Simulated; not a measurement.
Isolated molecules relaxed with PBE0-D4/def2-TZVP; ΔE leaves out vibrations. CBS: MP2 limit from def2 TZ/QZ plus the TZ coupled-cluster correction, frozen cores. This one scheme is used for every species. DFT in def2-TZVPP. def2 core potentials past Kr. For In outer-core shells are correlated without core-valence functions, which leaves a few kJ/mol of doubt a bond. Each species was taken in one conformer, which may not be the lowest.

`[SiH3]O[CH](S)[InH2]` + H–F → `[F][InH2]` + `[SiH3]OCS`  (ligand exchange at the In–C bond)

```
             level  ΔE (kJ/mol)
         r2SCAN-D4        -97.1
           ωB97M-V        -96.8
            B2PLYP       -104.8
              PBE0        -96.6
   CCSD/def2-TZVPP        -93.5
     HF/def2-QZVPP       -137.0
    MP2/def2-QZVPP        -80.9
SCS-MP2/def2-QZVPP        -94.4
```

Problem. What does CCSD(T)/CBS give? (Best estimate.)

Solution. The calculation gave: -86.5 kJ/mol. The listed levels differ from it by -10.6, -10.3, -18.3, -10.1, -7.0, -50.5, 5.6, -7.9 kJ/mol.

Largest T1 diagnostic among the species: 0.016.

The D4 term adds +15.7 kJ/mol with B3LYP and +8.5 kJ/mol with PBE0; it sums over pairs of atoms, weighted by their polarisabilities, and B3LYP, whose exchange is more repulsive, gets the larger term. In def2-TZVPP, CCSD(T) changes the Hartree–Fock value by +47.4 kJ/mol (the triples alone add +7.0 kJ/mol) and MP2 changes it by +54.1 kJ/mol.

B3LYP here is the variant with VWN-RPA as its local correlation; programs differ in this.

CCSD(T)/CBS has its own doubt, a few kJ/mol and more with outer-core shells, so smaller differences from it don't rank the levels.

Wall times of runs on species here (2 to 12 atoms): PBE0-D4/def2-TZVPP single point (4 runs), 0.15 to 25 s each on 2 threads, plus one NVIDIA H100 GPU for one of the runs; MP2/def2-QZVPP single point (2 runs), 20 to 27 s each on 2 threads, plus one NVIDIA H100 GPU for one of the runs. They ran on AMD EPYC 7R13 or Intel Xeon Platinum 8581C (where recorded). Some hosts and some GPUs were shared with other jobs. The program was a development build.
